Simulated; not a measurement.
Values are calculated unless marked as measured or tabulated.
Species: Dy3+. Configuration: [Xe] 4f9.

Level of theory: non-relativistic Kohn-Sham, BLYP, spin-polarised, spherical densities, point nucleus; open shells are filled with parallel spins first (spin-orbit coupling, left out, can overturn this in heavy ions); relativity is left out, which matters for an element this heavy (a radial shooting solver on a logarithmic mesh with Libxc functionals).

Energy parts (eV):
total: -316846.19
kinetic: 316766.89
electron-nucleus: -750864.10
Hartree: 124114.04
exchange-correlation: -6863.02

Orbitals (lengths in bohr, moments of r in powers of bohr):
orbital,occ.,eigenvalue (eV),<r>
1s up,1,-50237.14,0.02298
1s down,1,-50237.14,0.02298
2s up,1,-8075.916,0.09765
2s down,1,-8075.831,0.09765
2p up,3,-7698.019,0.08277
2p down,3,-7697.970,0.08276
3s up,1,-1813.142,0.2513
3s down,1,-1810.563,0.2511
3p up,3,-1643.315,0.2410
3p down,3,-1640.967,0.2408
3d up,5,-1326.605,0.2133
3d down,5,-1324.912,0.2131
4s up,1,-377.4325,0.5653
4s down,1,-372.8019,0.5657
4p up,3,-310.1402,0.5775
4p down,3,-305.5433,0.5781
4d up,5,-189.6003,0.6082
4d down,5,-185.0771,0.6095
4f up,7,-40.5954,0.7656
4f down,2,-36.5247,0.7878
5s up,1,-71.2224,1.358
5s down,1,-69.4878,1.374
5p up,3,-52.6006,1.511
5p down,3,-51.2396,1.533
5d up,0,-25.8015,2.091
5d down,0,-25.2015,2.134
6s up,0,-22.2687,3.180
6s down,0,-22.0198,3.207

The highest occupied level is 4f down at -36.525 eV. The electron density at the nucleus is 2.049e+05 e/bohr^3.

Time and hardware: the calculation behind this needed 0.31 s on one thread (processor not recorded).
